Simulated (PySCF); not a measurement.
Species: C5H15NSi2.
Atom-mapped SMILES: `[CH3:1][CH:2]([CH3:3])[N:4]1[SiH2:5][CH2:6][CH2:7][SiH2:8]1` (hydrogens: H9, H10, H11 on C1; H12 on C2; H13, H14, H15 on C3; H16, H17 on Si5; H18, H19 on C6; H20, H21 on C7; H22, H23 on Si8)

The same species was optimised twice, with GFN2-xTB and with PBE0-D3(BJ)/def2-SVP (PySCF), and the same property calculations (PySCF, gas phase) were run on both structures.

```
      coordinate  GFN2-xTB  PBE0-D3(BJ)/def2-SVP  change
       C2–N4 (Å)     1.447                 1.464  +0.017
      N4–Si8 (Å)     1.737                 1.753  +0.016
      N4–Si5 (Å)     1.735                 1.749  +0.014
       C6–C7 (Å)     1.531                 1.541  +0.010
      Si5–C6 (Å)     1.896                 1.890  -0.006
      C7–Si8 (Å)     1.898                 1.892  -0.006
       C1–C2 (Å)     1.529                 1.526  -0.003
       C2–C3 (Å)     1.525                 1.523  -0.002
  Si5–N4–Si8 (°)     116.0                 112.8    -3.2
   N4–Si5–C6 (°)      97.9                 100.0    +2.1
   C2–N4–Si8 (°)     123.5                 125.2    +1.7
   C2–N4–Si5 (°)     120.2                 121.8    +1.6
   N4–Si8–C7 (°)      97.9                  99.5    +1.6
   Si5–C6–C7 (°)     108.3                 107.1    -1.2
    C1–C2–C3 (°)     110.7                 111.8    +1.1
   C6–C7–Si8 (°)     108.6                 107.9    -0.7
C1–C2–N4–Si5 (°)        97                    95      -2
```

Rotational constants: A = 2193, B = 1093, C = 884.3 MHz (GFN2-xTB) against A = 2193, B = 1064, C = 866.0 MHz (PBE0-D3(BJ)/def2-SVP). Point groups within 0.08 Å: C1 and C1.

On the GFN2-xTB structure: HOMO (eV) -6.64 [PBE0/pcSseg-1]; LUMO (eV) 0.67 [PBE0/pcSseg-1]; dipole (D) 0.09 [PBE0/pcSseg-1]; GIAO shielding of C1/C3 (mean) (ppm) 160.1 [PBE0/pcSseg-1]; GIAO shielding of C2 (ppm) 138.4 [PBE0/pcSseg-1]; GIAO shielding of N4 (ppm) 224.9 [PBE0/pcSseg-1]; GIAO shielding of Si5/Si8 (mean) (ppm) 376.8 [PBE0/pcSseg-1]; GIAO shielding of C6/C7 (mean) (ppm) 179.6 [PBE0/pcSseg-1].

Q: What do these properties become on the PBE0-D3(BJ)/def2-SVP structure?

A: 
```
                                    property          level  on GFN2-xTB  on PBE0-D3(BJ)/def2-SVP  change
                                   HOMO (eV)  PBE0/pcSseg-1        -6.64                    -6.71   -0.07
                                   LUMO (eV)  PBE0/pcSseg-1         0.67                     0.68   +0.01
                                  dipole (D)  PBE0/pcSseg-1         0.09                     0.05   -0.04
energy, GFN2-xTB geometry as zero (kcal/mol)  PBE0/pcSseg-1          0.0                     -2.1    -2.1
        GIAO shielding of C1/C3 (mean) (ppm)  PBE0/pcSseg-1        160.1                    158.4    -1.7
                  GIAO shielding of C2 (ppm)  PBE0/pcSseg-1        138.4                    136.5    -1.9
                  GIAO shielding of N4 (ppm)  PBE0/pcSseg-1        224.9                    222.7    -2.2
      GIAO shielding of Si5/Si8 (mean) (ppm)  PBE0/pcSseg-1        376.8                    376.3    -0.5
        GIAO shielding of C6/C7 (mean) (ppm)  PBE0/pcSseg-1        179.6                    177.9    -1.7
```

The heavy atoms differ by 0.037 Å rms after alignment. Among bonds between heavy atoms C2–N4 and N4–Si8 change most and about equally (+0.016 to +0.017 Å). Changes are differences of the printed values. Neither structure is proved a minimum here.

Wall times with 23 atoms in the input: PBE0/pcSseg-1 NMR shielding (2 runs), 44 s to 1.8 min each; PBE0-D3(BJ)/def2-SVP geometry optimisation, 5 min. They ran on one thread of Arm Neoverse N1 or Arm Neoverse V1. The times give a sense of scale, and aren't a controlled comparison. The hosts were shared with other jobs, which can slow a run.
